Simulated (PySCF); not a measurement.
The numbers are results of PySCF 2.14.0 with B3LYP-D3(BJ)/def2-TZVP // PBE0-D3(BJ)/def2-SVP, not measurements. All species are isolated molecules in the gas phase. One relaxed conformer stands for a flexible species; it need not be the lowest. B3LYP has the VWN-RPA correlation part, as in Gaussian. Delta-SCF ions had no search for a lower state. Excitations are Tamm–Dancoff values on a coarser integration grid. The basis has no diffuse functions, so Rydberg states are missing or too high.

Reference species: [Ga(CH3)3(NH3)] (neutral, multiplicity 1).

```yaml
T1 excitation (TDA): 5.24 eV
S1 excitation (TDA): 5.32 eV
vertical ionisation energy (Delta-SCF): 8.59 eV
```

After one change: the T1 excitation (TDA) hardly moves; the S1 excitation (TDA) rises by 0.03 eV; the vertical ionisation energy (Delta-SCF) rises by 0.25 eV.

**Question.** Which change was made? The new species is one of these.
(A) [Ga(CH3)3(N(CH3)3)]
(B) [Ga(CH3)3(H2O)]
(C) [Ga(CH3)3(O(CH3)2)]
(D) [Ga(CH3)3(CH3OH)]

**Answer.** B, [Ga(CH3)3(H2O)]
